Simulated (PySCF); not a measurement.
F₂Sn, charge +1, doublet, at a GFN2-xTB geometry (linear here, though the parent SnF₂ molecule is bent, so the values belong to this unrealistic shape) (a state made from the parent by changing its charge; the spin is typed, not shown lowest) (core potentials on Sn).

Input for PySCF:
```python
from pyscf import gto, scf, dft, solvent

mol = gto.Mole()
mol.atom = '''
    Sn    0.00000000    0.00000000    0.00000000
    F    -0.00000000   -0.00000000   -2.20887238
    F     0.00000000    0.00000000    2.20887238
'''
mol.basis = 'def2-svp'
mol.ecp = {'Sn': 'def2-svp'}
mol.charge = 1
mol.spin = 1
mol.verbose = 3
mol.build()

mf = dft.UKS(mol)
mf.xc = 'b3lyp'
mf = mf.PCM()
mf.with_solvent.method = 'IEF-PCM'
mf.with_solvent.eps = 35.688
mf.kernel()
```

Q: What does this run give for the number of basis functions, <S^2>, Mulliken (on the basis functions themselves) charges in atom order, HOMO energy, total energy, nuclear repulsion energy?

A: 
* **number of basis functions**: 54
* **<S^2>**: 0.768
* **Mulliken (on the basis functions themselves) charges in atom order**: Sn1 1.55, F2 -0.27, F3 -0.27
* **HOMO energy**: -11.34 eV
* **total energy**: -413.6417 Eh
* **nuclear repulsion energy**: 104.5718 Eh

These values belong to the state on which the SCF converged, which isn't shown to be the lowest.
